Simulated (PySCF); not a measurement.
Telling isomers of C₅H₄FN apart by NMR

- PBE0/pcSseg-1 with gauge-including orbitals
- J: B3LYP/pcJ-1 (spin–dipole term left out of most H,H and C,H couplings)
- coordinates at the GFN2-xTB level
- run in PySCF 2.14
- no solvent model, averaged over atoms made equivalent by symmetry, fast rotation or ring inversion, one conformer, relativity neglected

Referencing at the same level of theory: 1H (σref 31.72), 13C (σref 186.93) against TMS. Multiplet labels drop J under 1 Hz and among equivalent protons, and merge close values. Unscaled 3J(H,H) run several per cent high. Splittings of carbon signals by F and P are missing where no couplings were computed. Where no couplings were computed, multiplicities follow the n + 1 count of equivalent neighbours, and m marks all less simple cases (inequivalent or close neighbours, rings, F or P nearby). One-bond C–F couplings are unscaled and too large by tens of Hz. Shifts are as computed. Against solution values, carbons near 30 ppm lie about +3 ppm off and those near 130 ppm about +5 ppm. Of 1211 compounds with measured shifts, 218 miss one by over three times the rms of a fit or turn the order of signals round; such compounds aren't used in these exercises.

(1) Tabulate the signals of `N#C[C@H]1CC=C1F`, `Fc1cccnc1`, `Fc1ccncc1` and their relative energies.

(2) What is the quickest way to tell N#C[C@H]1CC=C1F from Fc1cccnc1?

(3) What is the quickest way to tell Fc1cccnc1 from Fc1ccncc1?

(4) What is the quickest way to tell N#C[C@H]1CC=C1F from Fc1ccncc1?

## Answers

(1) 
```tsv
SMILES	carbon types	δC	δH	E rel. (kcal/mol)
N#C[C@H]1CC=C1F	2×C 2×CH 1×CH2	158.7, 121.6, 116.4, 34.8, 27.6	5.05 (m, 1H), 3.67 (m, 1H), 2.51 (m, 1H), 2.35 (m, 1H)	44.9
Fc1cccnc1	1×C 4×CH	169.3, 151.1, 144.5, 129.3, 128.7	8.90 (dd, 1H), 8.79 (ddt, 1H), 7.64 (m, 1H), 7.45 (ddd, 1H)	2.0
Fc1ccncc1	1×C 4×CH	179.6, 158.0, 116.6	8.96 (dd, 2H), 7.18 (dd, 2H)	0.0
```

Energies are electronic energies at PBE0/pcSseg-1 on these geometries, without zero-point or thermal terms, each for the one conformer computed, which needn't be the lowest.

(2) Both give the same number of carbon signals, but DEPT or the intensities differ. The first has an allylic sp3 CH at 34.8 ppm, the second an aromatic CH next to a ring nitrogen at 151.1 ppm. Their most deshielded carbons lie at 158.7 and 169.3 ppm. In the proton spectra the most deshielded non-exchanging signals are 5.05 (m, 1H) and 8.90 (dd, J = 2.9, 1.0 Hz, 1H).

(3) Count the carbon signals: 5 against 3. The first has an aromatic CH next to a ring nitrogen at 144.5 ppm, the second an aromatic CH at 116.6 ppm. Their most deshielded carbons lie at 169.3 and 179.6 ppm.

(4) Count the carbon signals: 5 against 3. The first has an allylic sp3 CH at 34.8 ppm, the second an aromatic CH next to a ring nitrogen at 158.0 ppm. Their most deshielded carbons lie at 158.7 and 179.6 ppm. In the proton spectra the most deshielded non-exchanging signals are 5.05 (m, 1H) and 8.96 (dd, J = 9.1, 6.4 Hz, 2H).

Wall time of the runs with 11 atoms in the input: PBE0/pcSseg-1 NMR shielding (3 runs), 9.2 to 35 s each; B3LYP/pcJ-1 indirect spin-spin coupling (2 runs), 22 to 58 s each. They ran on one thread (processor not recorded). Each time covers all that its run computed.
